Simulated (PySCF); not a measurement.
A species of formula C6H6O2 has this rotational fingerprint, computed with PySCF, PBE0-D3(BJ)/def2-SVP geometry optimisation, gas phase:

```
Rotational constants : A = 4072, B = 1272, C = 1075 MHz
Dipole components    : |μa| = 1.30 D, |μb| = 0.05 D, |μc| = 0.98 D
Inertial defect      : -51.24 u·Å²
κ                    : -0.87
```

**Question.** Which structure is it? (One computed conformer of each.)
A. `[OH:1][c:2]1[cH:3][cH:4][c:5]([OH:6])[cH:7][cH:8]1` with H–O1–C2–C3 0°, C4–C5–O6–H 180°
B. `[CH3:1][C:2](=[O:3])[c:4]1[cH:5][cH:6][o:7][cH:8]1` with C1–C2–C4–C5 1°
C. `[CH:1]#[C:2][CH2:3][C:4](=[CH2:5])[O:6][CH:7]=[O:8]` with C2–C3–C4–C5 117°, C3–C4–O6–C7 174°, C4–O6–C7–O8 2°
D. `[OH:1][c:2]1[cH:3][cH:4][cH:5][cH:6][c:7]1[OH:8]` with H–O1–C2–C3 180°, C6–C7–O8–H 0° (pyrocatechol)

**Answer.** C. It is C#CCC(=C)OC=O, an asymmetric top, point group C1. The candidates at the same level (rigid rotor, commonest isotopes):

```csv
SMILES,A (MHz),B (MHz),C (MHz),μa (D),μb (D),μc (D),Δ (u·Å²),point group,rotor
Oc1ccccc1O,3429,2250,1359,0.38,2.51,0.00,0.00,Cs,asymmetric top
Oc1ccc(O)cc1,5640,1486,1176,0.00,0.00,0.00,0.00,C2h,asymmetric top
C#CCC(=C)OC=O,4072,1272,1075,1.30,0.05,0.98,-51.24,C1,asymmetric top
CC(=O)c1ccoc1,4947,1544,1186,1.51,2.62,0.00,-3.18,Cs,asymmetric top
```

`Oc1ccccc1O` has B 77 % too high; `CC(=O)c1ccoc1` has A 21 % too high; `Oc1ccc(O)cc1` has A 39 % too high. No structure here is proved a minimum.

Time and hardware: 4 timed runs behind this (PBE0-D3(BJ)/def2-SVP geometry optimisation; inputs of 14 atoms) needed 40 s to 2.1 min of wall time each, on one thread of Arm Neoverse V1 or Intel Xeon 6975P-C (where recorded). Some hosts were shared, so the times are rough.
